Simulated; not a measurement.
Reactions of C₂H₄AlNO (`[CH3][AlH][N]=C=O`).

Calculated with an electronic-structure code (gas phase, PBE0-D4/def2-TZVP geometries, no zero-point term in ΔE). CBS: MP2 limit from def2 TZ/QZ plus the TZ coupled-cluster correction, frozen cores. This one scheme is used for every species, atoms too. Functionals use def2-TZVPP. No spin–orbit coupling; open shells (•) take unrestricted orbitals. Spin–orbit coupling would lower the free atoms: a little for Al, C, O. def2 core potentials past Kr. Bonds to Se, Te are less sure, by a few kJ/mol each and by 10 to 20 or more in all where they break to atoms, as the def2 sets lack core-valence functions. Scalar relativity is left out up to krypton. Each species was taken in one conformer, which may not be the lowest. Close contacts that the SMILES don't draw, and that count in the energies: Te···Al 2.86 Å in `[CH3][AlH][CH2][TeH]`.

| reaction | ωB97M-V (kcal/mol) | PBE0-D4 (kcal/mol) | B2PLYP (kcal/mol) | MP2/CBS(def2) (kcal/mol) | CCSD(T)/CBS(def2) (kcal/mol) |
| --- | --- | --- | --- | --- | --- |
| `[CH3][AlH][N]=C=O` + `OC(O)(F)Cl` → `O=C=[N][AlH][Cl]` + `CC(O)(O)F` | -49.4 | -48.5 | -50.4 | -51.6 | -51.1 |
| `[CH3][AlH][N]=C=O` + `[NH2][AlH2]` → `[CH3][AlH][NH][AlH2]` + `N=C=O` | 12.8 | 12.6 | 13.6 | 13.2 | 12.8 |
| `[CH3][AlH][N]=C=O` + `CB(F)[SeH]` → `C[Se]B(C)F` + `O=C=[N][AlH2]` | 13.3 | 13.0 | 12.9 | 12.5 | 12.7 |
| `[CH3][AlH][N]=C=O` → `N=C=C[O][AlH2]` | 62.8 | 63.8 | 64.4 | 66.9 | 62.1 |
| `[CH3][AlH][N]=C=O` + `[SiH3][SiH2]OBCl` → `[CH3][AlH][O][SiH2][SiH3]` + `O=C=NBCl` | 5.1 | 4.3 | 4.7 | 4.5 | 5.0 |
| `[CH3][AlH][N]=C=O` + `O[SiH2]C[TeH]` → `[CH3][AlH][CH2][TeH]` + `O=C=N[SiH2]O` | 8.8 | 7.7 | 8.8 | 7.8 | 8.0 |
| `[CH3][AlH][N]=C=O` + `[CH3][AlH2]` → `[CH3][AlH][CH3]` + `O=C=[N][AlH2]` | 1.1 | 1.1 | 1.1 | 1.0 | 1.0 |
| `[CH3][AlH][N]=C=O` + `C[SeH]` → `[CH3][AlH][Se]C` + `N=C=O` | 7.7 | 5.7 | 8.7 | 6.6 | 6.8 |
| `[CH3][AlH][N]=C=O` → Al• + 2 C• + 4 H• + N• + O• | 881.5 | 880.8 | 873.3 | 901.5 | 875.1 |

Largest T1 diagnostic: 0.018, for Al•.

Wall-clock times of runs on species here (4 to 14 atoms): PBE0-D4/def2-TZVPP single point (21 runs), 1.1 to 6 s each; wB97M-V/def2-TZVPP single point (21 runs), 3.9 to 23 s each; PBE0-D4/def2-TZVP relaxation (21 runs), 4.3 s to 2.1 min each; PBE0-D4/def2-TZVP vibrational analysis (16 runs), 16 s to 5.4 min each. They ran on 2 to 4 threads of various AMD EPYC, Arm Neoverse and Intel Xeon processors (where recorded). Some hosts were shared, so the times are rough. The program was a development build.
